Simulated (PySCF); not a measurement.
Job file and geometry (Å, from GFN2-xTB) of an NMR shielding run on SMILES CCC1=[C]([AlH][Br])CCC1, C7H12AlBr, GIAO PBE0/pcSseg-1 NMR shielding, non-relativistic, gas phase in PySCF; density fitting, a coarse starting grid and PySCF grid level 2 are the driver's defaults:

```
$ OMP_NUM_THREADS=1 python probes_run.py task.json out

{"job": {"kind": "nmr", "xc": "PBE0", "basis": "pcSseg-1"}, "charge": 0, "multiplicity": 1}
C     -2.456309     0.017438    -0.233946
C     -1.436719    -1.076752     0.034409
C     -0.029562    -0.574114     0.109009
C      0.404605     0.684788    -0.072682
Al    -0.678407     2.251573    -0.556177
Br    -1.298185     3.852860     0.913208
C      1.913279     0.723631     0.146307
C      2.349557    -0.747618     0.099819
C      1.081445    -1.534038     0.451104
H     -2.255734     0.502071    -1.197415
H     -2.417217     0.778575     0.554637
H     -3.467223    -0.383542    -0.261199
H     -1.680291    -1.579429     0.976217
H     -1.498122    -1.835713    -0.752464
H     -0.975533     2.640161    -2.013369
H      2.124899     1.168015     1.124259
H      2.422506     1.331866    -0.605381
H      3.174713    -0.957440     0.778369
H      2.669048    -1.001527    -0.912237
H      1.042905    -1.772240     1.518654
H      1.001424    -2.471622    -0.101596
```

Task: Write the output of this run.

Result: 
```
coarse grid: 79608 points
cycle   1  E = -3089.4781934391  dE = -2.175e-01  |g| = 8.055e-01  |ddm| = 4.242e+00
cycle   2  E = -3089.4622908896  dE =  1.590e-02  |g| = 6.152e-01  |ddm| = 1.138e+00
cycle   3  E = -3089.5374093636  dE = -7.512e-02  |g| = 2.053e-01  |ddm| = 8.782e-01
cycle   4  E = -3089.5476875975  dE = -1.028e-02  |g| = 5.387e-02  |ddm| = 2.661e-01
cycle   5  E = -3089.5483009055  dE = -6.133e-04  |g| = 2.268e-02  |ddm| = 7.835e-02
cycle   6  E = -3089.5484265194  dE = -1.256e-04  |g| = 4.436e-03  |ddm| = 2.474e-02
cycle   7  E = -3089.5484311308  dE = -4.611e-06  |g| = 1.054e-03  |ddm| = 5.014e-03
final grid: 167888 points
cycle   8  E = -3089.5485417452  dE = -1.251e-07  |g| = 1.210e-03  |ddm| = 3.765e-03
cycle   9  E = -3089.5485415453  dE =  1.999e-07  |g| = 1.504e-03  |ddm| = 2.265e-03
cycle  10  E = -3089.5485420576  dE = -5.123e-07  |g| = 2.036e-04  |ddm| = 1.347e-03
cycle  11  E = -3089.5485420679  dE = -1.033e-08  |g| = 2.900e-05  |ddm| = 2.260e-04
cycle  12  E = -3089.5485420681  dE = -2.005e-10  |g| = 9.543e-06  |ddm| = 3.988e-05
converged SCF energy = -3089.5485420681

GIAO shielding tensors (ppm)
atom      isotropic    diamagn.    paramagn.     s11        s22        s33       span
  0 C      169.733     253.388     -83.655    155.633    166.411    187.155     31.522
  1 C      157.203     247.560     -90.357    145.347    153.265    172.997     27.650
  2 C       14.981     261.636    -246.655    -95.219     27.896    112.265    207.484
  3 C       40.855     255.665    -214.810    -54.744     31.529    145.779    200.523
  4 Al     349.168     796.547    -447.379    294.376    374.507    378.620     84.244
  5 Br    2580.025    3125.131    -545.106   2217.620   2730.357   2792.100    574.480
  6 C      146.751     247.897    -101.146    120.127    149.874    170.252     50.126
  7 C      157.746     248.334     -90.587    127.550    171.344    174.345     46.795
  8 C      145.029     247.549    -102.520    117.484    146.396    171.207     53.723
  9 H       30.572      32.220      -1.648     27.020     29.874     34.821      7.800
 10 H       30.174      32.185      -2.010     25.151     29.142     36.230     11.080
 11 H       29.848      28.146       1.702     24.464     27.439     37.641     13.177
 12 H       29.481      30.662      -1.180     24.443     28.976     35.026     10.584
 13 H       29.428      30.551      -1.122     24.396     28.668     35.221     10.825
 14 H       26.375      28.930      -2.556     22.515     24.714     31.894      9.379
 15 H       29.093      30.234      -1.141     23.948     28.908     34.422     10.474
 16 H       29.113      30.135      -1.023     23.936     28.953     34.450     10.514
 17 H       29.645      29.114       0.531     25.000     27.442     36.493     11.493
 18 H       29.833      30.306      -0.473     24.617     28.235     36.647     12.029
 19 H       29.195      30.554      -1.358     25.002     28.049     34.535      9.532
 20 H       29.433      30.753      -1.319     24.724     28.835     34.740     10.015
```

Relativistic effects, spin–orbit coupling among them, are left out; they matter for Br and for the light atoms bonded to it.

Size and cost of the density-fitted run: 244 basis functions, 71 s wall time on 1 thread of an Intel Xeon Platinum 8488C, shared host; peak memory 1.1 GiB.
